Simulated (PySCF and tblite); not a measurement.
Values are calculated unless marked as measured or tabulated.
C4H3ClS2, numbered as in [SH:1][c:2]1[cH:3][s:4][cH:5][c:6]1[Cl:7].

Free energies: PBE0-D3(BJ)/def2-SVP (IEF-PCM, acetonitrile) on GFN2-xTB structures plus GFN2-xTB thermal terms, symmetry and mirror images included. Conformers within 2.5 kcal/mol (GFN2-xTB free energy) were kept, 5 at most. (PySCF 2.14, tblite 0.8.)

Rotational constants are equilibrium values for the commonest isotopes; dipoles come from the energy level named and are polarised by its solvent model.

Torsions listed: H1–S1–C2–C3.

```json
{"conformer": "1", "shape": "0°", "symmetry": "Cs", "weight %": "53.4"}
{"conformer": "2", "shape": "180°", "symmetry": "Cs", "weight %": "46.6"}
```

Sets of constants, in random order:

```json
{"set": "P", "A (MHz)": "2020", "B (MHz)": "1336", "C (MHz)": "804", "abs μa (D)": "0.91", "abs μb (D)": "0.72", "abs μc (D)": "0.00"}
{"set": "Q", "A (MHz)": "2053", "B (MHz)": "1331", "C (MHz)": "808", "abs μa (D)": "2.18", "abs μb (D)": "1.57", "abs μc (D)": "0.00"}
```

Match each set to its conformer.

P is conformer 2, Q is conformer 1.

The minima are those of GFN2-xTB; planar forms about aryl–S or allylic bonds may be saddles in DFT.

Cost: the run behind this (10 atoms in its input) took 52 s on one thread of Arm Neoverse V1. The host was shared with other jobs.
